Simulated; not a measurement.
Born–Oppenheimer molecular dynamics of CH₇NOSi (11 atoms, charge 0, multiplicity 1). It starts at the highest image of a converged band. Of that band: The profile has 2 maxima (images 2, 4) with wells between them (image 3): this band takes more than one step, which may be the mechanism or a detour left from its start path. Neighbouring images differ by up to 3.2 eV, so the band resolves the path poorly. A vibrational analysis at the climbing image gives one clearly imaginary mode, 1546i cm⁻¹: a first-order saddle point.

Theory: RKS PBE0-D4/6-31G*.

| Property | Result |
| --- | --- |
| ensemble | NVE (velocity Verlet) |
| time step | 0.5 fs |
| steps asked | 200 |
| starting velocities drawn for | 300 K |
| seed | 6718 |

First frame:

```xyz
11
Properties=species:S:1:pos:R:3
Si 0.169 -0.053 -0.146
N 1.186 -0.292 1.437
H 1.884 -1.030 1.433
H 0.921 -0.041 2.391
H 1.641 0.451 0.367
H -0.873 0.842 0.479
O -0.616 -1.462 -0.572
C -1.655 -1.980 0.231
H -2.403 -1.212 0.474
H -2.149 -2.787 -0.320
H -1.266 -2.392 1.172
```

Question: How far do the bonds stretch over the last three quarters of this one trajectory? (Pairs bonded in most of those frames.)

Answer: 
```json
{"bond": "Si1–H6", "mean (Å)": "1.570", "spread (Å)": "0.020", "shortest": "1.53", "longest": "1.60"}
{"bond": "Si1–O7", "mean (Å)": "1.702", "spread (Å)": "0.061", "shortest": "1.60", "longest": "1.80"}
{"bond": "N2–H3", "mean (Å)": "1.023", "spread (Å)": "0.038", "shortest": "0.93", "longest": "1.11"}
{"bond": "N2–H4", "mean (Å)": "1.022", "spread (Å)": "0.036", "shortest": "0.93", "longest": "1.11"}
{"bond": "N2–H5", "mean (Å)": "1.032", "spread (Å)": "0.067", "shortest": "0.92", "longest": "1.14"}
{"bond": "O7–C8", "mean (Å)": "1.412", "spread (Å)": "0.023", "shortest": "1.37", "longest": "1.45"}
{"bond": "C8–H9", "mean (Å)": "1.102", "spread (Å)": "0.033", "shortest": "1.05", "longest": "1.15"}
{"bond": "C8–H10", "mean (Å)": "1.097", "spread (Å)": "0.007", "shortest": "1.09", "longest": "1.11"}
{"bond": "C8–H11", "mean (Å)": "1.100", "spread (Å)": "0.023", "shortest": "1.06", "longest": "1.14"}
```

Mean temperature of the second half: 578 K. The conserved energy stayed within 0.54 meV per atom of its start (net change 0.36 meV per atom), so the integration is sound. The kinetic energy rose, since the run started high on the potential surface and went downhill. It ends in pieces (CH4OSi + H3N), so much of that is their flight and rotation, not heat. A run of 0.1 ps of so small a system gives no equilibrium averages. The orbitals stay closed-shell, which can raise the energy where a bond breaks towards radicals; this wasn't checked here.

Time of the run: 12 min on 1 thread of Arm Neoverse V1 (shared host), peak memory 0.15 GiB.
